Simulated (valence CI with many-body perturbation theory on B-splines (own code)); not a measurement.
## Level structure of Mt CII

Level of theory: valence CI with perturbative core correlation (CI+MBPT): six valence electrons over a frozen Dirac-Fock core [He], a basis of 9 s, 9 p, 8 d, 6 f, 3 g, 1 h functions for each j, with the one-electron correlation potential Σ1, the two-electron term Σ2, the three-electron term Σ3, Breit, model QED; selected CI, second order for the rest, scaled by the run's own slope (own B-spline code, finite nucleus).

No measured spectrum was set against this ion. As an estimate, large intervals hold to a few tenths of a per cent, small ones and those within an open d or f shell to about a per cent. Among the levels kept, up to 4300 cm⁻¹ of a level comes from second order outside the variational space, and about a tenth of that is noise between levels of different J, which matters for small intervals.

Levels 46 to 69 of 69, with energies above the lowest level, (2s^2 2p1/2^2 2p3/2^2) J=2. "Leading %" is the weight of the configuration and term that name the level; weights of strongly mixed levels are sums over their largest components and can fall short, so below about 35 % the name and the second component can differ from the true leading terms, or belong to a minority configuration. In the jj column 3d3/2^4 stands for four electrons in 3d with j = 3/2. Lifetimes count E1, E2, E3, M1 and M2 decay at the calculated energies, and are blank where another channel may lead or the interval is too uncertain; long ones can be off by a factor of two.

| No. | Configuration | Term | J | E (eV) | Leading % | Leading jj | g | Lifetime |
| --- | --- | --- | --- | --- | --- | --- | --- | --- |
| 46 | 2s2p⁴3s | ¹P | 1 | 28347 | 37 | 2s 2p1/2^2 2p3/2^2 3s (93 %) | 1.054 | 344 as |
| 47 | 2s2p⁴3p | ³D° | 3 | 28364 | 41 | 2s 2p1/2^2 2p3/2^2 3p1/2 (100 %) | 1.253 | 292 as |
| 48 | 2s2p⁴3s | ³P | 2 | 28370 | 57 | 2s 2p1/2^2 2p3/2^2 3s (96 %) | 1.314 | 687 as |
| 49 | 2s2p⁴3p | ⁵P° | 2 | 28371 | 28 | 2s 2p1/2^2 2p3/2^2 3p1/2 (100 %) | 1.511 | 663 as |
| 50 | 2s²2p³4p | ³D | 3 | 28389 | 51 | 2s^2 2p1/2^2 2p3/2 4p3/2 (100 %) | 1.286 | 5.30 fs |
| 51 | 2s2p⁴3s | ¹S | 0 | 28397 | 35 | 2s 2p1/2^2 2p3/2^2 3s (53 %) |  | 1.42 fs |
| 52 | 2s²2p³4p | ³P | 1 | 28397 | 28 | 2s^2 2p1/2^2 2p3/2 4p3/2 (85 %) | 1.269 | 2.59 fs |
| 53 | 2s²2p³4p | ³P | 2 | 28409 | 45 | 2s^2 2p1/2^2 2p3/2 4p3/2 (95 %) | 1.283 | 2.80 fs |
| 54 | 2s2p⁴3s | ¹S | 0 | 28439 | 31 | 2s^2 2p1/2^2 2p3/2 4p3/2 (52 %) |  | 932 as |
| 55 | 2s²2p³4d | ³D° | 2 | 28462 | 33 | 2s^2 2p1/2^2 2p3/2 4d3/2 (99 %) | 1.013 | 876 as |
| 56 | 2s²2p³4d | ³F° | 3 | 28466 | 27 | 2s^2 2p1/2^2 2p3/2 4d3/2 (100 %) | 1.022 | 1.55 fs |
| 57 | 2s²2p³4d | ³D° | 1 | 28468 | 37 | 2s^2 2p1/2^2 2p3/2 4d3/2 (99 %) | 1.025 | 603 as |
| 58 | 2s²2p³4d | ³P° | 0 | 28475 | 66 | 2s^2 2p1/2^2 2p3/2 4d3/2 (99 %) |  | 1.48 fs |
| 59 | 2s2p⁴3p | ³P° | 1 | 28558 | 50 | 2s 2p1/2^2 2p3/2^2 3p1/2 (100 %) | 1.249 | 274 as |
| 60 | 2s2p⁴3p | ³P° | 1 | 28564 | 33 | 2s 2p1/2^2 2p3/2^2 3p1/2 (99 %) | 1.256 | 238 as |
| 61 | 2s2p⁴3p | ³D° | 2 | 28564 | 31 | 2s 2p1/2^2 2p3/2^2 3p1/2 (99 %) | 0.998 | 342 as |
| 62 | 2s2p⁴3p | ³P° | 0 | 28566 | 77 | 2s 2p1/2^2 2p3/2^2 3p1/2 (99 %) |  | 1.59 fs |
| 63 | 2s²2p³4d | ³F° | 4 | 28699 | 52 | 2s^2 2p1/2^2 2p3/2 4d5/2 (100 %) | 1.210 | 1.33 fs |
| 64 | 2s²2p³4d | ³D° | 2 | 28706 | 34 | 2s^2 2p1/2^2 2p3/2 4d5/2 (100 %) | 1.193 | 408 as |
| 65 | 2s²2p³4d | ³D° | 3 | 28713 | 49 | 2s^2 2p1/2^2 2p3/2 4d5/2 (100 %) | 1.200 | 219 as |
| 66 | 2s²2p³4d | ¹P° | 1 | 28724 | 31 | 2s^2 2p1/2^2 2p3/2 4d5/2 (100 %) | 1.123 | 296 as |
| 67 | 2s²2p³4f | ³F | 3 | 28733 | 33 | 2s^2 2p1/2^2 2p3/2 4f5/2 (100 %) | 0.959 | 621 as |
| 68 | 2s²2p³4f | ³G | 4 | 28736 | 27 | 2s^2 2p1/2^2 2p3/2 4f5/2 (100 %) | 0.996 | 618 as |
| 69 | 2s²2p³4f | ³F | 2 | 28737 | 44 | 2s^2 2p1/2^2 2p3/2 4f5/2 (100 %) | 0.871 | 615 as |

Run time: the calculation behind this needed 5 min of wall time on one thread of Intel Xeon at 2.3 GHz. The host was shared with other jobs.
